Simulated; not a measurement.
The numbers below are computed, except where a source is named.
Level of theory: non-relativistic Kohn-Sham, PBE, spin-polarised, spherical densities, point nucleus; open shells are filled with parallel spins first (spin-orbit coupling, left out, can overturn this in heavy ions) (a radial shooting solver on a logarithmic mesh with Libxc functionals). Each species is in its NIST ground configuration. Rank Bk+, Fm+, Cm+, Ac+, Cf+, Md+, Np+, Lr+, Pa+, Es+, Pu+, No+, Am+, Th+, U+ by radius at which the density is 0.001 e/bohr^3 (bohr), largest first.

Answer. Ac+ 5.40, Th+ 5.31, Pa+ 5.31, U+ 5.28, Cm+ 5.16, Lr+ 5.00, Np+ 4.84, Pu+ 4.71, Am+ 4.69, Bk+ 4.65, Cf+ 4.63, Es+ 4.62, Fm+ 4.60, Md+ 4.59, No+ 4.58.

Time and hardware: 30 timed runs behind this took 0.33 to 0.39 s of wall time each (median 0.36 s), on one thread (processor not recorded).
